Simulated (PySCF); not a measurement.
C4H14Ga2, neutral, multiplicity 1. Atoms are numbered in the order given.

```xyz
20

Ga     0.0000     0.0000     1.3204
Ga     0.0000     0.0000    -1.3204
H     -1.1810     0.0000     0.0000
C      0.0000     1.7933     2.1569
H      0.8905     1.9223     2.7924
H      0.0000     2.5862     1.3942
H     -0.8905     1.9223     2.7924
C      0.0000    -1.7933     2.1569
H      0.8905    -1.9223     2.7924
H     -0.8905    -1.9223     2.7924
H      0.0000    -2.5862     1.3942
H      1.1810     0.0000     0.0000
C      0.0000     1.7933    -2.1569
H      0.8905     1.9223    -2.7924
H     -0.8905     1.9223    -2.7924
H      0.0000     2.5862    -1.3942
C      0.0000    -1.7933    -2.1569
H      0.8905    -1.9223    -2.7924
H      0.0000    -2.5862    -1.3942
H     -0.8905    -1.9223    -2.7924
```

The structure is a stationary point at B3LYP-D3(BJ)/def2-SVP. The isomer is the one that the SMILES or the coordinates give; other isomers of the formula were not compared.

These are PBE/def2-SVP (PySCF) values and carry that method's errors.

Atomic charges (e):

| atom | Löwdin | Mulliken | meta-Löwdin | IAO |
|---|---|---|---|---|
| Ga1 | 0.16 | 0.22 | (withheld) | 0.59 |
| Ga2 | 0.16 | 0.22 | (withheld) | 0.59 |
| H3 | 0.02 | -0.09 | (withheld) | -0.11 |
| C4 | -0.23 | -0.23 | (withheld) | -0.68 |
| H5 | 0.05 | 0.06 | (withheld) | 0.15 |
| H6 | 0.04 | 0.05 | (withheld) | 0.15 |
| H7 | 0.05 | 0.06 | (withheld) | 0.15 |
| C8 | -0.23 | -0.23 | (withheld) | -0.68 |
| H9 | 0.05 | 0.06 | (withheld) | 0.15 |
| H10 | 0.05 | 0.06 | (withheld) | 0.15 |
| H11 | 0.04 | 0.05 | (withheld) | 0.15 |
| H12 | 0.02 | -0.09 | (withheld) | -0.11 |
| C13 | -0.23 | -0.23 | (withheld) | -0.68 |
| H14 | 0.05 | 0.06 | (withheld) | 0.15 |
| H15 | 0.05 | 0.06 | (withheld) | 0.15 |
| H16 | 0.04 | 0.05 | (withheld) | 0.15 |
| C17 | -0.23 | -0.23 | (withheld) | -0.68 |
| H18 | 0.05 | 0.06 | (withheld) | 0.15 |
| H19 | 0.04 | 0.05 | (withheld) | 0.15 |
| H20 | 0.05 | 0.06 | (withheld) | 0.15 |

Problem. What belongs in the gaps? (Estimate from the structure and the level; the computed values follow.)

Solution. 
- Ga1, meta-Löwdin: 0.39
- Ga2, meta-Löwdin: 0.39
- H3, meta-Löwdin: -0.06
- C4, meta-Löwdin: -0.50
- H5, meta-Löwdin: 0.11
- H6, meta-Löwdin: 0.11
- H7, meta-Löwdin: 0.11
- C8, meta-Löwdin: -0.50
- H9, meta-Löwdin: 0.11
- H10, meta-Löwdin: 0.11
- H11, meta-Löwdin: 0.11
- H12, meta-Löwdin: -0.06
- C13, meta-Löwdin: -0.50
- H14, meta-Löwdin: 0.11
- H15, meta-Löwdin: 0.11
- H16, meta-Löwdin: 0.11
- C17, meta-Löwdin: -0.50
- H18, meta-Löwdin: 0.11
- H19, meta-Löwdin: 0.11
- H20, meta-Löwdin: 0.11
